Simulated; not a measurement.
Consider the ligand exchange at the Si–C bond: `O[SiH](F)C[SiH3]` + `C[CH2][AlH][OH]` → `C[CH2][AlH][O][SiH3]` + `C[SiH](O)F`.

Gas-phase electronic energies from the program, PBE0-D4/def2-TZVP geometries. CCSD(T)/CBS is the MP2 limit (def2-TZVPP, def2-QZVPP) plus CCSD(T) − MP2 in def2-TZVPP, frozen cores. Each species was taken in one conformer, which may not be the lowest.

```tsv
level	ΔE (kJ/mol)
HF/def2-QZVPP	-135.7
HF/CBS(def2)	-136.0
```

Question: What does CCSD(T)/CBS give? (Estimate.)

Answer: The calculation gave: -108.0 kJ/mol. The listed levels differ from it by -27.7, -28.0 kJ/mol.

Largest T1 diagnostic among the species: 0.011.

In def2-TZVPP, CCSD(T) changes the Hartree–Fock value by +25.6 kJ/mol (the triples alone add +3.7 kJ/mol) and MP2 changes it by +24.9 kJ/mol. From PBE to PBE0 (25 % exact exchange), in def2-TZVPP and without D4, ΔE moves by −5.9 kJ/mol.

CCSD(T)/CBS has its own doubt, a few kJ/mol and more with outer-core shells, so smaller differences from it don't rank the levels.

Wall-clock times of runs on species here: CCSD(T)/def2-TZVPP single point (4 runs), 38 s to 8.8 min each. They ran on 2 to 4 threads of AMD EPYC 7B13 or Arm Neoverse V1 (where recorded). Some shared hosts; development build.
